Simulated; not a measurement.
Reaction (hydrogenolysis of a C–C bond): `C/C=C(\F)[SiH3]` + H₂ → `C=C(F)[SiH3]` + CH₄

Isolated molecules relaxed with PBE0-D4/def2-TZVP; ΔE leaves out vibrations. CCSD(T)/CBS is the MP2 limit (def2-TZVPP, def2-QZVPP) plus CCSD(T) − MP2 in def2-TZVPP, frozen cores. This one scheme is used for every species. DFT in def2-TZVPP.

`C/C=C(\F)[SiH3]`:

Z-matrix (Å, degrees):
```
C
C 1 1.488
H 1 1.094 2 110.6
H 1 1.089 2 111.6 3 -121.0
H 1 1.094 2 110.6 3 118.1
C 2 1.328 1 125.9 3 121.5
H 2 1.086 1 118.1 3 -58.6
Si 6 1.870 2 126.4 1 -180.0
F 6 1.360 2 119.2 1 -0.0
H 8 1.486 6 110.3 2 120.0
H 8 1.485 6 110.3 2 -120.2
H 8 1.484 6 107.5 2 -0.1
```

H₂:

```xyz
2

H     0.267    0.013   -0.260
H    -0.267   -0.013    0.260
```

`C=C(F)[SiH3]`:

```xyz
9

C    -0.120    0.005    1.571
C    -0.474    0.342    0.342
F    -1.538    1.160    0.165
Si    0.354   -0.200   -1.253
H    -0.661    0.368    2.438
H     0.728   -0.649    1.725
H     1.489   -1.084   -0.891
H    -0.620   -0.931   -2.102
H     0.842    0.990   -1.995
```

CH₄:

Z-matrix (Å, degrees):
```
C
H 1 1.090
H 1 1.090 2 109.5
H 1 1.090 2 109.5 3 -120.0
H 1 1.090 2 109.5 3 120.0
```

```tsv
level	ΔE (eV)
BLYP-D4	-0.56
CAM-B3LYP-D4	-0.60
r2SCAN	-0.57
MP2/def2-SVP	-0.52
CCSD/def2-TZVPP	-0.62
CCSD(T)/def2-TZVPP	-0.58
HF/def2-QZVPP	-0.76
MP2/CBS(def2)	-0.53
```

(1) What does CCSD(T)/CBS give? (Best estimate.)

Largest T1 diagnostic among the species: 0.013.

Results:

(1) The program gave: -0.57 eV. The listed levels differ from it by 0.01, -0.03, 0.00, 0.05, -0.05, -0.01, -0.19, 0.04 eV.

In def2-TZVPP, CCSD(T) changes the Hartree–Fock value by +0.18 eV (the triples alone add +0.04 eV) and MP2 changes it by +0.22 eV. The D4 term adds +0.08 eV with B3LYP and +0.04 eV with PBE0; it sums over pairs of atoms, weighted by their polarisabilities, and B3LYP, whose exchange is more repulsive, gets the larger term.

B3LYP here is the variant with VWN-RPA as its local correlation; programs differ in this.

CCSD(T)/CBS has its own doubt, a few kJ/mol and more with outer-core shells, so smaller differences from it don't rank the levels.

Wall times of runs on species here (2 to 12 atoms): BLYP-D4/def2-TZVPP single point (4 runs), 0.1 to 2.1 s each on 2 to 4 threads; PBE0-D4/def2-TZVPP single point (4 runs), 0.05 to 4.5 s each on 2 to 4 threads; B3LYP-D4/def2-TZVPP single point (4 runs), 0.1 to 6.5 s each on 2 to 4 threads; CCSD(T)/def2-QZVPP single point (2 runs), 0.15 to 4.8 s each on 2 threads; CCSD(T)/def2-TZVPP single point (4 runs), 0.1 s to 3.5 min each on 2 to 4 threads; PBE0-D4/def2-TZVP vibrational analysis (4 runs), 0.15 s to 2.8 min each on 2 to 4 threads. They ran on Arm Neoverse V1 or Arm Neoverse V2 (where recorded). Some hosts were shared with other jobs. The program was a development build.
